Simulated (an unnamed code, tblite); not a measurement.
Forces on Cr(CO)6 (CrC₆O₆) at its PBE-D4/def2-SVP geometry. The state is a singlet with charge 0.

The xTB rows come from tblite. The restricted singlet is unstable towards broken spin symmetry in Hartree–Fock (as tested in another run); at PBE-D4/def2-TZVP, r2SCANh-D4/def2-TZVP this wasn't settled.

GFN2-xTB (tblite), largest force 1.54 eV/Å:

```xyz
13
positions Å, forces eV/Å
Cr    0.001   -0.002    0.000    0.001   -0.004    0.001
C     1.422   -1.137   -0.528    1.011   -0.798   -0.373
O     2.292   -1.828   -0.851   -1.158    0.917    0.429
C    -1.419    1.135    0.527   -1.010    0.806    0.368
O    -2.288    1.830    0.846    1.155   -0.923   -0.423
C    -1.134   -0.825   -1.273   -0.807   -0.577   -0.904
O    -1.829   -1.324   -2.052    0.924    0.663    1.035
C     1.133    0.824    1.274    0.803    0.587    0.901
O     1.825    1.330    2.052   -0.919   -0.673   -1.033
C     0.534    1.269   -1.297    0.376    0.905   -0.919
O     0.859    2.048   -2.090   -0.432   -1.035    1.053
C    -0.534   -1.272    1.299   -0.380   -0.899    0.919
O    -0.861   -2.049    2.093    0.435    1.031   -1.055
```

PBE-D4/def2-TZVP (unnamed code), largest force 0.65 eV/Å:

```
Cr 0.002 -0.008 0.002
C 0.492 -0.383 -0.181
O -0.405 0.316 0.150
C -0.492 0.392 0.175
O 0.404 -0.322 -0.144
C -0.394 -0.275 -0.439
O 0.324 0.227 0.361
C 0.389 0.287 0.437
O -0.320 -0.236 -0.359
C 0.181 0.442 -0.445
O -0.149 -0.363 0.366
C -0.185 -0.434 0.445
O 0.152 0.358 -0.367
```

r2SCANh-D4/def2-TZVP (unnamed code), largest force 2.15 eV/Å:

```
Cr 0.002 -0.007 0.002
C 1.622 -1.280 -0.600
O -1.602 1.267 0.594
C -1.619 1.294 0.589
O 1.598 -1.278 -0.583
C -1.296 -0.923 -1.450
O 1.280 0.914 1.433
C 1.286 0.944 1.446
O -1.271 -0.933 -1.429
C 0.603 1.452 -1.473
O -0.596 -1.434 1.455
C -0.609 -1.442 1.475
O 0.602 1.426 -1.459
```

Wall-clock times with 13 atoms in the input: PBE-D4/def2-TZVP single point in the unnamed code, 11 s on 4 threads; r2SCANh-D4/def2-TZVP single point in the unnamed code, 32 s on 4 threads. They ran on Intel Xeon Platinum 8259CL. Each time covers all that its run computed. The hosts were shared with other jobs. The unnamed code was a development build.
